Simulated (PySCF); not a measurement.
Predicted microwave data (PySCF, PBE0-D3(BJ)/def2-SVP geometry optimisation, gas phase) for one isomer of C3H6OSi:

```
Rotational constants : A = 5123, B = 3349, C = 2074 MHz
Dipole components    : |μa| = 1.39 D, |μb| = 2.42 D, |μc| = 0.02 D
Inertial defect      : -5.92 u·Å²
κ                    : -0.16
```

Task: Which candidate fits, each taken in the one conformer that was computed?
A. `[SiH3:1][O:2][CH:3]1[CH:4]=[CH:5]1` with Si1–O2–C3–C4 153°
B. `[CH2:1]=[CH:2][C:3](=[O:4])[SiH3:5]` with C1–C2–C3–O4 179°
C. `[CH2:1]=[CH:2][SiH2:3][CH:4]=[O:5]` with C1–C2–Si3–C4 113°, C2–Si3–C4–O5 109°
D. `[CH:1]#[C:2][SiH2:3][O:4][CH3:5]` with C2–Si3–O4–C5 -58°
E. `O1C=C([SiH2]1)C`

Result: B. It is C=CC(=O)[SiH3], an asymmetric top. The candidates at the same level (rigid rotor, commonest isotopes):

| SMILES | A (MHz) | B (MHz) | C (MHz) | μa (D) | μb (D) | μc (D) | Δ (u·Å²) | point group | rotor |
| --- | --- | --- | --- | --- | --- | --- | --- | --- | --- |
| CC1=CO[SiH2]1 | 8085 | 3443 | 2525 | 1.33 | 0.88 | 0.00 | -9.13 | – | asymmetric top |
| C=CC(=O)[SiH3] | 5123 | 3349 | 2074 | 1.39 | 2.42 | 0.02 | -5.92 | near Cs | asymmetric top |
| [SiH3]OC1C=C1 | 14734 | 2194 | 2061 | 1.01 | 0.77 | 0.35 | -19.46 | C1 | near-prolate asymmetric top |
| C=C[SiH2]C=O | 10434 | 1900 | 1775 | 2.51 | 0.09 | 0.91 | -29.62 | C1 | near-prolate asymmetric top |
| C#C[SiH2]OC | 7108 | 2539 | 1988 | 0.51 | 1.18 | 0.70 | -15.91 | C1 | asymmetric top |

`CC1=CO[SiH2]1` has A 58 % too high; `C=C[SiH2]C=O` has A 104 % too high; `C#C[SiH2]OC` has A 39 % too high; `[SiH3]OC1C=C1` has A 188 % too high. No structure here is proved a minimum.

Timing: 5 timed runs behind this (PBE0-D3(BJ)/def2-SVP geometry optimisation; inputs of 11 atoms) took 20 to 26 s of wall time each (median 23 s), on one thread of Arm Neoverse V1 or Arm Neoverse V2. The hosts were shared with other jobs, which can slow a run.
